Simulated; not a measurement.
Values are calculated unless marked as measured or tabulated.
Species: La+. Configuration: [Xe] 5d2.

Code: a radial shooting solver on a logarithmic mesh with Libxc functionals. Model: scalar-relativistic Kohn-Sham, exchange-only r2SCAN, spin-polarised, spherical densities, finite nucleus; open shells are filled with parallel spins first (spin-orbit coupling, left out, can overturn this in heavy ions); meta-GGA in the generalised Kohn-Sham scheme; Fermi nuclear charge, rms radius 4.855 fm.

Energy parts (hartree):
total: -8490.7030
kinetic: 8983.8391
electron-nucleus: -20544.0062
Hartree: 3270.0170
exchange: -200.5529

Orbitals (lengths in bohr, moments of r in powers of bohr; <r^-3> diverges for s and p1/2; r(max) is where P^2 peaks; r(90%) holds 90 % of the orbital's charge):
orbital,occ.,eigenvalue (hartree),<r^-3>,r(90%),r(max)
1s up,1,-1426.532,-,0.0452,0.01608
1s down,1,-1426.533,-,0.0452,0.01608
2s up,1,-227.8958,-,0.166,0.09089
2s down,1,-227.8929,-,0.166,0.09089
2p up,3,-204.1407,7489,0.153,0.07314
2p down,3,-204.1388,7489,0.153,0.07314
3s up,1,-49.10120,-,0.418,0.2600
3s down,1,-49.10074,-,0.418,0.2600
3p up,3,-41.46560,1492,0.424,0.2546
3p down,3,-41.46491,1492,0.424,0.2546
3d up,5,-30.50500,203.8,0.406,0.2104
3d down,5,-30.50317,203.8,0.406,0.2104
4s up,1,-10.12195,-,0.939,0.6086
4s down,1,-10.11833,-,0.939,0.6087
4p up,3,-7.61823,314.7,1.01,0.6354
4p down,3,-7.61504,314.4,1.01,0.6354
4d up,5,-3.97988,35.41,1.15,0.6716
4d down,5,-3.97663,35.39,1.15,0.6718
5s up,1,-1.58643,-,2.29,1.423
5s down,1,-1.55994,-,2.26,1.415
5p up,3,-0.97763,42.87,2.69,1.604
5p down,3,-0.93481,45.31,2.62,1.587
5d up,2,-0.24890,2.267,4.61,2.245

The highest occupied level is 5d up at -6.773 eV. Summed over all electrons, <r^2> = 61.29 bohr^2, which gives a Langevin (diamagnetic) susceptibility term of -48.5 x 10^-6 cm^3/mol. The spin density at the nucleus is -4.422 e/bohr^3 (1s 0.040, 2s -0.309, 3s 0.013, 4s 0.432, 5s -4.599). The electron density at the nucleus is 3.646e+05 e/bohr^3 (large components only). Spin moment in Bohr magnetons: 2. For comparison, the ionisation energy in NIST's Atomic Spectra Database is 11.185 eV (measured). In exact Kohn-Sham theory the highest level is minus the ionisation energy, but local and semilocal functionals leave it too shallow, through self-interaction and a potential that decays too fast; potentials with the right tail come closer. The density falls to 0.001 e/bohr^3 at r = 4.44 bohr.

The calculation behind this needed 0.15 s on one thread (processor not recorded).
